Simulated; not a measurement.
Input:

Input:
```yaml
crystal:
  periodic: [false, false, false]
  atoms:
    - {symbol: Br, position_ang: [0.42877912, 0.09205850, 0.55726937]}
    - {symbol: H, position_ang: [-0.38460798, 1.11982315, 1.13864595]}
    - {symbol: O, position_ang: [-1.38649416, -0.34871627, -1.87152684]}
    - {symbol: H, position_ang: [-1.80168252, -1.23196210, -1.90147051]}
    - {symbol: H, position_ang: [-0.97347071, -0.11130908, -2.72384759]}
    - {symbol: H, position_ang: [-0.75555457, -0.20886916, -1.04554114]}
basis:
  gaussian:
    orbitals: def2-TZVPD
hamiltonian:
  xc: {name: B97M-V}
total_charge: 1
output: {forces: true}
```

### Question
Predict the final energy.

### Answer
-2651.03139 Eh (B97M-V/def2-TZVPD). The basis has 133 functions.

It need not be the lowest isomer of its formula.
